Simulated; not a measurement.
Ds, 110 electrons, occupied as [Rn] 5f14 6d8.5 7s1.5 (fractional occupations, a model configuration). All-electron calculation, scalar-relativistic Kohn-Sham, r2SCAN, spin-polarised, spherical densities, finite nucleus; open shells are filled with parallel spins first (spin-orbit coupling, left out, can overturn this in heavy ions); meta-GGA in the generalised Kohn-Sham scheme; Fermi nuclear charge, rms radius 6.05 fm (estimated from 0.836 A^(1/3) + 0.57 fm). Program: a radial shooting solver on a logarithmic mesh with Libxc functionals.

Normalised radial functions P(r) = r R(r), r in bohr:

```
   r/bohr * 5f down, o 7s up, + 6d up (the largest magnitude, 1.28, reaches the edge; | marks zero, & curves that meet)
 0.002559                             &o
 0.002979                             &o
 0.003496                             &o
 0.004102                             &o
 0.004776                             &o
 0.005604                             &o
 0.006524                             &o
 0.007656                             &o
 0.008913                             &
  0.01046                             &
  0.01218                             &
  0.01429                            o&
  0.01664                            o*+
  0.01952                           o *+
  0.02273                           o *+
  0.02667                           o *+
   0.0313                           o |*+
  0.03644                            o|*+
  0.04276                             o* +
  0.04978                             o * +
  0.05841                             | o*+
    0.068                             | o &
   0.0798                             |  o+ *
   0.0929                             | o+    *
    0.109                             |&         *
   0.1269                            &|            *
   0.1489                          &  |              *
   0.1748                        +o   |              *
   0.2035                       +  o  |             *
   0.2388                        +   o|          *
    0.278                           + |o   *
   0.3262                          *  |+  o
   0.3798                  *          |    &
   0.4457          *                  |   o   +
   0.5188     *                       |o      +
   0.6088  *                      o   |     +
   0.7088   *                  o      |+
   0.8318      *              o   +   |
   0.9683          *        +    o    |
    1.136               &            o|
    1.333            +       *        |    o
    1.552            +          *     |         o
    1.822             +            *  |             o
    2.121               +           * |              o
    2.489                  +         *|              o
    2.897                     +       *            o
      3.4                       +     *         o
    3.958                         +   *      o
    4.645                           + *   o
    5.407                            +* o
    6.346                            +*o
    7.387                             &o
    8.669                             &
```

5f down: eigenvalue -57.210 eV, 1 radial node at r = 0.311 bohr, <r> = 0.751 bohr, 90 % of the charge inside 1.14 bohr. 7s up: eigenvalue -9.069 eV, 6 radial nodes at r = 0.0106, 0.0462, 0.120, 0.260, 0.531, 1.16 bohr, <r> = 2.58 bohr, 90 % of the charge inside 3.78 bohr. 6d up: eigenvalue -6.925 eV, 3 radial nodes at r = 0.121, 0.310, 0.737 bohr, <r> = 1.90 bohr, 90 % of the charge inside 2.94 bohr.

Time and hardware: the calculation behind this took 0.24 s (wall time) on one thread (processor not recorded).
